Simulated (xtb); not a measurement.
FSn, charge +2, quartet, at a GFN2-xTB geometry of the parent state (such geometries of metal compounds can be far from the true shape) (a state made from the parent by changing its charge; the quartet is an excited state, since a doublet is expected lowest, and xtb ran it with fractional occupations of degenerate orbitals, so the positive charge on fluorine doesn't describe the ground state).

Here is a job for xtb.
```
$ xtb mol.xyz --gfn 2 --chrg 2 --uhf 3 --json

# file mol.xyz
2

Sn    -0.00000000    -0.00000000    -0.31245265
F      0.00000000     0.00000000     1.73584808
```

Question: What total energy does GFN2-xTB (xtb) give?

Answer: -5.0127 Eh

Question: What partial charges in atom order does GFN2-xTB give?

Answer: Sn1 1.09, F2 0.91
